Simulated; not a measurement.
`[CH3][Ge]([OH])([OH])[Cl]` → `[CH3][Ge]([OH])[Cl]`• + `[OH]`• at 600 K and 1 bar (homolysis of the Ge–O bond).

Gas-phase electronic energies from the program, PBE0-D4/def2-TZVP geometries. CBS: MP2 limit from def2 TZ/QZ plus the TZ coupled-cluster correction, frozen cores. This one scheme is used for every species. Open shells (•) are unrestricted, without spin–orbit coupling. For Ge outer-core shells are correlated without core-valence functions, which leaves a few kJ/mol of doubt a bond. Scalar relativity is left out up to krypton. One conformer a species, not always the lowest.

```tsv
species	CCSD(T)/CBS energy (Eh)	H − E (kJ/mol)	S (J/(mol·K))
`[CH3][Ge]([OH])([OH])[Cl]`	-2727.42264	240.8	477.7
`[CH3][Ge]([OH])[Cl]`•	-2651.56528	188.2	427.4
`[OH]`•	-75.67771	39.9	204.4
```

H − E and S are ideal-gas, rigid-rotor, harmonic terms from PBE0-D4/def2-TZVP, for one conformer and one mirror image of each species, with the whole ground term of open shells counted as degenerate. 1 Eh = 2625.50 kJ/mol, R = 8.31446 J/(mol·K).

Q: By hand: ΔE, ΔH, ΔS and ΔG.

A: ΔE = (-2651.56528) + (-75.67771) − (-2727.42264) = 0.17965 Eh = 471.7 kJ/mol. Δ(H − E) = 188.2 + 39.9 − 240.8 = -12.7, so ΔH = 459.0 kJ/mol. ΔS = 427.4 + 204.4 − 477.7 = 154.1 J/(mol·K). ΔG = 459.0 − 600 × (154.1)/1000 = 366.5 kJ/mol.

Q: By hand: the equilibrium constant, and the temperature at which ΔG would vanish if ΔH and ΔS stayed fixed.

A: log₁₀ K = −ΔG/(RT ln 10) = -31.9. ΔG = 0 at ΔH/ΔS = 2979 K, far beyond where these terms or the molecules hold.

The number of gas molecules changes by +1, which sets the sign of ΔS. A doubt of 5 kJ/mol in ΔE shifts log₁₀ K by 0.4 here. Other conformers and mirror images would add mixing entropy, several J/(mol·K) or more a flexible species. These are equilibria of isolated gas molecules and say nothing of rates. Largest T1 diagnostic: 0.013 (customary marks: 0.02 for closed shells, 0.045 for open ones).

Wall times of runs on species here (2 to 10 atoms): PBE0-D4/def2-TZVP relaxation (3 runs), 1.4 to 51 s each; PBE0-D4/def2-TZVP vibrational analysis (3 runs), 2.7 s to 3.1 min each. They ran on 2 to 4 threads of AMD EPYC 7R13 (where recorded). Some hosts were shared, so the times are rough. The program was a development build.
